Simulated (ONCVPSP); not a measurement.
**PBE ONCV dataset for Cm, scalar-relativistic all-electron reference.**

ONCVPSP 4.0.1 input, shortened (lines: element, Z, core and valence counts, functional; n l f; lmax; l rc ep ncon nbas qcut; lloc lpopt rc5 dvloc0; l nproj debl; icmod fcfact rcfact), PBE, scalar-relativistic:

```
  Cm 96.00   14    5        4      upf
    1    0    2.00
    2    0    2.00
    2    1    6.00
    3    0    2.00
    3    1    6.00
    3    2   10.00
    4    0    2.00
    4    1    6.00
    4    2   10.00
    4    3   14.00
    5    0    2.00
    5    1    6.00
    5    2   10.00
    5    3    7.00
    6    0    2.00
    6    1    6.00
    6    2    1.00
    7    0    1.75
    7    1    0.25
    2
    0    2.45    0.00    3    7    4.80
    1    2.60    0.00    4    8    5.50
    2    2.80    0.00    5    8    3.00
    4    5    2.30    0.00
    0    2    0.40
    1    2    0.80
    2    2    1.50
    3    3.00    1.80
```

All-electron outer shells of the reference configuration (PBE, scalar-relativistic, ld1.x):

```tsv
shell	level (eV)	outermost node (bohr)	outermost maximum (bohr)
5d	-121.45	0.40	0.73
6s	-56.47	0.72	1.23
6p	-26.36	0.82	1.49
5f	-7.21	0.40	0.91
7s	-4.79	1.60	3.23
6d	-2.32	0.98	2.25
7p	-1.31	2.06	4.76
```

Question: Does the generator finish with these settings?

Answer: Yes, a potential is produced and its reference levels are reproduced.

Question: Estimate the cutoffs (Ha) at which the residual kinetic energy of the hardest occupied pseudo-wave falls to 1 and 0.1 mHa per electron.

Answer: 6.9 Ha and 19 Ha.

Question: What does a ghost test show?

Answer: No bound ghost flagged; GHOST(+) flagged for p at 305.4 eV.

Question: Tests: 6s2 6p6 6d1 7s2 7p0; 6s2 6p6 6d1 7s1 7p0; 6s2 6p6 6d1 7s0 7p0; 6s2 6p6 6d0 7s2 7p0. Which has the largest error in its energy relative to the reference configuration, and how large is it?

Answer: 6s2 6p6 6d1 7s0 7p0, with -161 meV (all-electron minus pseudo) on +19.11 eV.

Time and hardware: the ONCVPSP run behind this took 4.9 s on one thread (processor not recorded).
